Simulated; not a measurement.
Polarisability of the californium ion Cf6+, [Rn] 5f6, at imaginary frequency. Calculated with a radial shooting solver on a logarithmic mesh with Libxc functionals: scalar-relativistic Kohn-Sham, PBE, spin-polarised, spherical densities, finite nucleus; open shells are filled with parallel spins first (spin-orbit coupling, left out, can overturn this in heavy ions); Fermi nuclear charge, rms radius 5.84 fm (estimated from 0.836 A^(1/3) + 0.57 fm). Response by self-consistent Sternheimer equations with the Hartree and adiabatic LDA kernel, the relativistic mass of each level held fixed and spin-orbit coupling left out.

w (hartree)  alpha1(iw) (bohr^3)
0.00266                    4.037
0.0143                     4.037
0.0360                     4.035
0.0697                     4.030
0.118                      4.017
0.186                      3.988
0.280                      3.929
0.413                      3.811
0.605                      3.590
0.892                      3.203
1.35                       2.599
2.12                       1.820
3.59                       1.038
6.94                      0.4323
17.5                      0.1028

Static values: alpha1 = 4.037 bohr^3 (0.5982 angstrom^3; uncoupled 7.406). C6 = 23.90, triple-dipole C9 = 68.39 atomic units. One-pole (London) frequency 4 C6 / (3 alpha1^2) = 1.955 hartree, against 3.182 for minus the highest occupied eigenvalue.

Time and hardware: the calculation behind this needed 2.2 s (wall time) on one thread (processor not recorded).
